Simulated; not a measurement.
Reactions of CH₄AlFS, SMILES `[CH3][Al]([F])[SH]`.

Calculated with an electronic-structure code (gas phase, PBE0-D4/def2-TZVP geometries, no zero-point term in ΔE). CCSD(T)/CBS adds triple-zeta CCSD(T) − MP2 to the extrapolated MP2 energy (def2 sets, frozen cores). This one scheme is used for every species. Functionals use def2-TZVPP. def2 core potentials past Kr. For In outer-core shells are correlated without core-valence functions, which leaves a few kJ/mol of doubt a bond. One conformer a species, not always the lowest. Close contacts that the SMILES don't draw, and that count in the energies: O···B 1.68 Å in `BCO`.

| reaction | CCSD(T)/CBS(def2) (eV) |
| --- | --- |
| `[CH3][Al]([F])[SH]` + NH₃ → `[CH3][Al]([NH2])[SH]` + H–F | ? |
| `[CH3][Al]([F])[SH]` + H₂O → `[CH3][Al]([OH])[SH]` + H–F | 0.51 |
| `[CH3][Al]([F])[SH]` + `N=[CH][AlH2]` → `N=[CH][Al]([F])[SH]` + `[CH3][AlH2]` | -0.02 |
| `[CH3][Al]([F])[SH]` + `C[Si](C)(O)Cl` → `[CH3][Al]([CH3])[F]` + `C[Si](O)(S)Cl` | 0.59 |
| `[CH3][Al]([F])[SH]` + `CCCCl` → `[CH3][Al]([SH])[Cl]` + `CCCF` | ? |
| `[CH3][Al]([F])[SH]` + `BCO` → `BC[O][Al]([F])[SH]` + CH₄ | -1.34 |
| `[CH3][Al]([F])[SH]` + H₂ → `[F][AlH][SH]` + CH₄ | -0.19 |
| `[CH3][Al]([F])[SH]` + CH₄ → `[CH3][Al]([CH3])[F]` + H₂S | ? |
| `[CH3][Al]([F])[SH]` + HCl → `[CH3][Al]([SH])[Cl]` + H–F | 0.18 |
| `[CH3][Al]([F])[SH]` + `[NH2][In]([SH])[SH]` → `[CH3][Al]([NH2])[SH]` + `[F][In]([SH])[SH]` | 0.50 |

(1) Fill in the missing values. (Estimate.)

Largest T1 diagnostic: 0.015, for `[F][In]([SH])[SH]`.

## Answers

(1) Computed: `[CH3][Al]([F])[SH]` + NH₃ → `[CH3][Al]([NH2])[SH]` + H–F: +0.99 eV; `[CH3][Al]([F])[SH]` + `CCCCl` → `[CH3][Al]([SH])[Cl]` + `CCCF`: +0.45 eV; `[CH3][Al]([F])[SH]` + CH₄ → `[CH3][Al]([CH3])[F]` + H₂S: +1.25 eV.

Wall times of runs on species here (2 to 12 atoms): PBE0-D4/def2-TZVPP single point (24 runs), 0.05 to 5.5 s each; PBE0-D4/def2-TZVP vibrational analysis (22 runs), 0.15 s to 3.5 min each. They ran on 2 to 4 threads of various AMD EPYC, Arm Neoverse and Intel Xeon processors (where recorded). Some hosts were shared, and the program was a development build.
